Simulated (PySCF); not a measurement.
In2(mu-Cl)2(Cl)4 (Cl₆In₂), SMILES [Cl][In]([Cl])[Cl].[Cl][In]([Cl])[Cl] (of the two monomers; the molecule is their bridged dimer), neutral, multiplicity 1.

Geometry: B3LYP-D3(BJ)/def2-SVP. The isomer is the one that the SMILES or the coordinates give; other isomers of the formula were not compared. The def2 effective core potentials stand for the cores of In; spin–orbit coupling is left out.

Method: HF/def2-SVP run with PySCF.

Symmetry labels are those of the subgroup C2v that the program uses (full group C2v).

Computed valence orbital energies around the gap with their symmetry:
```
orbital  symmetry  energy (eV)
-------  --------  -----------
HOMO−7         B2       -13.06
HOMO−6         A1       -12.94
HOMO−5         A2       -12.89
HOMO−4         B1       -12.84
HOMO−3         A2       -12.84
HOMO−2         B2       -12.80
HOMO−1         A1       -12.73
HOMO           B1       -12.73
LUMO           A1         0.29
LUMO+1         B1         0.89
LUMO+2         B2         1.68
LUMO+3         A1         3.12
```
